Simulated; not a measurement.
Molecular dynamics of C₂H₈ClIn

Input file:

```yaml
crystal:
  periodic: [false, false, false]
  atoms:
    - { symbol: In, position_ang: [0.023286, -0.255913, -0.042697] }
    - { symbol: C, position_ang: [-0.014204, -0.118154, 2.351077] }
    - { symbol: H, position_ang: [-0.440998, -0.814994, 3.083135] }
    - { symbol: H, position_ang: [1.026578, 0.059233, 2.633833] }
    - { symbol: H, position_ang: [-0.595156, 0.80467, 2.435852] }
    - { symbol: C, position_ang: [1.939654, -0.153558, -0.986462] }
    - { symbol: H, position_ang: [2.551175, -0.996499, -0.663377] }
    - { symbol: H, position_ang: [1.811119, -0.185528, -2.068531] }
    - { symbol: H, position_ang: [2.426613, 0.78129, -0.705995] }
    - { symbol: Cl, position_ang: [-1.988429, 0.739213, -0.757418] }
    - { symbol: H, position_ang: [-0.47892, -2.018251, 0.684943] }
    - { symbol: H, position_ang: [-0.331718, -1.308908, 1.469441] }
basis:
  gaussian: { orbitals: def2-SVP }
hamiltonian:
  xc: { name: BHLYP }
  dispersion: d4
md:
  timestep: 0.5
  n_steps: 200
  ensemble: nve
  temperature: 100.0
  initial_velocities: maxwell_boltzmann
  seed: 2722
```

Launched with:

```bash
$ dft run input.yaml --threads 4 --pin off --max-ram 5120MiB --backend cpu --events-out ev --progress --plain --runs-dir out
```

It starts at the highest image of a converged band. Of that band: Neighbouring images differ by up to 1.8 eV, so the band resolves the path poorly. A vibrational analysis at the climbing image gives one clearly imaginary mode, 1793i cm⁻¹: a first-order saddle point.

Output, in part (step lines, the closing report, with atoms numbered from 0):

```
md step     0: t =     0.00 fs  T =   100.0 K  F+E_penalty+E_count = -19890.66609633 eV  E_kin = 0.129260 eV  conserved = -19890.53683633 eV  (26 SCF iters)
md step     1: t =     0.50 fs  T =    96.1 K  F+E_penalty+E_count = -19890.66100321 eV  E_kin = 0.124243 eV  conserved = -19890.53675980 eV  (26 SCF iters)
md step     2: t =     1.00 fs  T =    85.8 K  F+E_penalty+E_count = -19890.64732640 eV  E_kin = 0.110852 eV  conserved = -19890.53647390 eV  (25 SCF iters)
md step     3: t =     1.50 fs  T =    72.4 K  F+E_penalty+E_count = -19890.62964823 eV  E_kin = 0.093579 eV  conserved = -19890.53606961 eV  (25 SCF iters)
md step     4: t =     2.00 fs  T =    60.8 K  F+E_penalty+E_count = -19890.61431657 eV  E_kin = 0.078611 eV  conserved = -19890.53570596 eV  (25 SCF iters)
md step     5: t =     2.50 fs  T =    55.3 K  F+E_penalty+E_count = -19890.60698994 eV  E_kin = 0.071451 eV  conserved = -19890.53553853 eV  (25 SCF iters)
md step     6: t =     3.00 fs  T =    57.7 K  F+E_penalty+E_count = -19890.61027326 eV  E_kin = 0.074639 eV  conserved = -19890.53563426 eV  (25 SCF iters)
md step     7: t =     3.50 fs  T =    67.1 K  F+E_penalty+E_count = -19890.62270483 eV  E_kin = 0.086772 eV  conserved = -19890.53593267 eV  (25 SCF iters)
[... lines left out ...]
Total energy: -19892.30908351 eV, -731.0288753276 hartree
Atom 0 at     0.106330     0.003229     0.114286 Å, force     0.192756    -0.617654    -1.253106 eV/Å
Atom 1 at    -0.029943     0.095960     2.194691 Å, force     0.814525     0.579353     0.711011 eV/Å
Atom 2 at    -0.672256    -0.531132     2.776503 Å, force    -0.497503    -1.011847    -0.070736 eV/Å
Atom 3 at     0.985731     0.026641     2.607725 Å, force    -0.252061     0.157838     0.077921 eV/Å
Atom 4 at    -0.440860     1.077833     2.381493 Å, force     0.150843     0.681267     0.163211 eV/Å
Atom 5 at     1.590765    -0.613574    -1.394721 Å, force    -0.948939     0.339606     0.447513 eV/Å
Atom 6 at     1.939634    -1.590420    -1.109953 Å, force     0.320144    -0.523920     0.191983 eV/Å
Atom 7 at     1.034878    -0.706135    -2.319614 Å, force    -0.072737     0.056626    -0.309216 eV/Å
Atom 8 at     2.427931     0.055834    -1.527587 Å, force     0.247300     0.294279     0.060605 eV/Å
Atom 9 at    -1.977428     0.534341    -0.924856 Å, force     0.045694     0.044435    -0.019165 eV/Å
Atom 10 at    -2.243142   -10.380650    -0.691896 Å, force     0.361781     0.712982    -0.202644 eV/Å
Atom 11 at    -2.564639   -11.013784    -0.512110 Å, force    -0.361803    -0.712965     0.202623 eV/Å
Dipole moment:     0.666936    -0.124848     0.364477 e Å
```

The steps, from the saved trajectory:

```json
{"time (fs)": "0", "T (K)": "100", "potential energy less start (eV)": "0.000", "conserved less start (meV/atom)": "0.00"}
{"time (fs)": "3", "T (K)": "58", "potential energy less start (eV)": "0.056", "conserved less start (meV/atom)": "0.10"}
{"time (fs)": "6", "T (K)": "107", "potential energy less start (eV)": "-0.009", "conserved less start (meV/atom)": "0.06"}
{"time (fs)": "9", "T (K)": "255", "potential energy less start (eV)": "-0.200", "conserved less start (meV/atom)": "0.05"}
{"time (fs)": "12", "T (K)": "526", "potential energy less start (eV)": "-0.550", "conserved less start (meV/atom)": "0.08"}
{"time (fs)": "15", "T (K)": "864", "potential energy less start (eV)": "-0.988", "conserved less start (meV/atom)": "-0.01"}
{"time (fs)": "18", "T (K)": "1041", "potential energy less start (eV)": "-1.217", "conserved less start (meV/atom)": "-0.05"}
{"time (fs)": "21", "T (K)": "1182", "potential energy less start (eV)": "-1.401", "conserved less start (meV/atom)": "-0.13"}
{"time (fs)": "24", "T (K)": "1167", "potential energy less start (eV)": "-1.378", "conserved less start (meV/atom)": "0.08"}
{"time (fs)": "27", "T (K)": "1177", "potential energy less start (eV)": "-1.391", "conserved less start (meV/atom)": "0.10"}
{"time (fs)": "30", "T (K)": "1149", "potential energy less start (eV)": "-1.355", "conserved less start (meV/atom)": "0.09"}
{"time (fs)": "33", "T (K)": "1195", "potential energy less start (eV)": "-1.417", "conserved less start (meV/atom)": "-0.08"}
{"time (fs)": "36", "T (K)": "1203", "potential energy less start (eV)": "-1.427", "conserved less start (meV/atom)": "-0.11"}
{"time (fs)": "39", "T (K)": "1113", "potential energy less start (eV)": "-1.308", "conserved less start (meV/atom)": "0.08"}
{"time (fs)": "42", "T (K)": "1103", "potential energy less start (eV)": "-1.295", "conserved less start (meV/atom)": "0.10"}
{"time (fs)": "45", "T (K)": "1092", "potential energy less start (eV)": "-1.281", "conserved less start (meV/atom)": "0.12"}
{"time (fs)": "48", "T (K)": "1171", "potential energy less start (eV)": "-1.385", "conserved less start (meV/atom)": "-0.10"}
{"time (fs)": "51", "T (K)": "1174", "potential energy less start (eV)": "-1.388", "conserved less start (meV/atom)": "-0.05"}
{"time (fs)": "54", "T (K)": "1219", "potential energy less start (eV)": "-1.446", "conserved less start (meV/atom)": "0.01"}
{"time (fs)": "57", "T (K)": "1254", "potential energy less start (eV)": "-1.490", "conserved less start (meV/atom)": "0.10"}
{"time (fs)": "60", "T (K)": "1266", "potential energy less start (eV)": "-1.505", "conserved less start (meV/atom)": "0.10"}
{"time (fs)": "63", "T (K)": "1315", "potential energy less start (eV)": "-1.571", "conserved less start (meV/atom)": "-0.07"}
{"time (fs)": "66", "T (K)": "1311", "potential energy less start (eV)": "-1.566", "conserved less start (meV/atom)": "-0.04"}
{"time (fs)": "69", "T (K)": "1318", "potential energy less start (eV)": "-1.575", "conserved less start (meV/atom)": "-0.03"}
{"time (fs)": "72", "T (K)": "1232", "potential energy less start (eV)": "-1.462", "conserved less start (meV/atom)": "0.12"}
{"time (fs)": "75", "T (K)": "1217", "potential energy less start (eV)": "-1.442", "conserved less start (meV/atom)": "0.07"}
{"time (fs)": "78", "T (K)": "1228", "potential energy less start (eV)": "-1.458", "conserved less start (meV/atom)": "0.00"}
{"time (fs)": "81", "T (K)": "1277", "potential energy less start (eV)": "-1.522", "conserved less start (meV/atom)": "-0.06"}
{"time (fs)": "84", "T (K)": "1310", "potential energy less start (eV)": "-1.565", "conserved less start (meV/atom)": "-0.02"}
{"time (fs)": "87", "T (K)": "1333", "potential energy less start (eV)": "-1.593", "conserved less start (meV/atom)": "0.08"}
{"time (fs)": "90", "T (K)": "1402", "potential energy less start (eV)": "-1.682", "conserved less start (meV/atom)": "0.06"}
{"time (fs)": "93", "T (K)": "1422", "potential energy less start (eV)": "-1.709", "conserved less start (meV/atom)": "0.03"}
{"time (fs)": "96", "T (K)": "1453", "potential energy less start (eV)": "-1.750", "conserved less start (meV/atom)": "-0.08"}
{"time (fs)": "99", "T (K)": "1372", "potential energy less start (eV)": "-1.644", "conserved less start (meV/atom)": "0.00"}
```

All steps were run. The conserved energy stayed within 0.17 meV per atom of its start (net change -0.064 meV per atom), so the integration is sound. The kinetic energy rose, since the run started high on the potential surface and went downhill. It ends in pieces (C2H6ClIn + H2), so much of that is their flight and rotation, not heat. A run of 0.1 ps of so small a system gives no equilibrium averages. The orbitals stay closed-shell, which can raise the energy where a bond breaks towards radicals; this wasn't checked here.

Between its relaxed ends the band would form In1–H11, C2–H12 and break In1–C2, H11–H12. These pairs go: In1–H11 1.97 → 10.68 Å, C2–H12 1.52 → 11.71 Å, In1–C2 2.40 → 2.09 Å, H11–H12 1.07 → 0.73 Å. In the last frame they stand as before the step (other bonds may differ from the relaxed reactants and products). Also parted: In1–H12 1.88 → 11.35 Å. It ends as C2H6ClIn + H2. Pairs count as bonded within 1.25 times the sum of covalent radii (0.12 Å more for H–H).

Last frame:

```xyz
12
Properties=species:S:1:pos:R:3
In 0.106 0.003 0.114
C -0.030 0.096 2.195
H -0.672 -0.531 2.776
H 0.986 0.027 2.608
H -0.441 1.078 2.381
C 1.591 -0.614 -1.395
H 1.940 -1.590 -1.110
H 1.035 -0.706 -2.320
H 2.428 0.056 -1.528
Cl -1.977 0.534 -0.925
H -2.243 -10.381 -0.692
H -2.565 -11.014 -0.512
```

The run took 6.2 min on 4 threads of Arm Neoverse V1 (shared host), peak memory 0.28 GiB.
